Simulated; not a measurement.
Problem. Bk50+, configuration [Kr] 4d10 4f1. All-electron calculation, scalar-relativistic Kohn-Sham, SCAN, spin-polarised, spherical densities, finite nucleus; open shells are filled with parallel spins first (spin-orbit coupling, left out, can overturn this in heavy ions); meta-GGA in the generalised Kohn-Sham scheme; Fermi nuclear charge, rms radius 5.82 fm (estimated from 0.836 A^(1/3) + 0.57 fm). Program: a radial shooting solver on a logarithmic mesh with Libxc functionals. Some entries of the table are withheld. Estimate them.

orbital,occ.,eigenvalue (hartree),<1/r> (bohr^-1)
1s down,1,-4946.735,135.3
1s up,1,-4946.735,135.3
2s up,1,-1017.263,31.96
2s down,1,-1017.258,31.96
2p up,3,-845.0817,25.86
2p down,3,-845.0767,25.86
3s up,1,-326.4787,11.80
3s down,1,-326.3886,11.81
3p up,3,-278.8335,10.12
3p down,3,-278.7309,10.12
3d up,5,-241.2275,9.305
3d down,5,-241.1445,9.308
4s up,1,(1),(2)
4s down,1,(3),(4)
4p up,3,-125.2813,4.853
4p down,3,-125.1645,4.849
4d up,5,(5),4.479
4d down,5,(6),4.475
4f up,1,-96.91459,4.207

Solution. 
(1) 4s up eigenvalue (hartree): -142.1571
(2) 4s up <1/r> (bohr^-1): 5.484
(3) 4s down eigenvalue (hartree): -142.0273
(4) 4s down <1/r> (bohr^-1): 5.480
(5) 4d up eigenvalue (hartree): -110.3688
(6) 4d down eigenvalue (hartree): -110.2457

Time and hardware: the run behind this took 0.2 s (wall time) on one thread (processor not recorded).
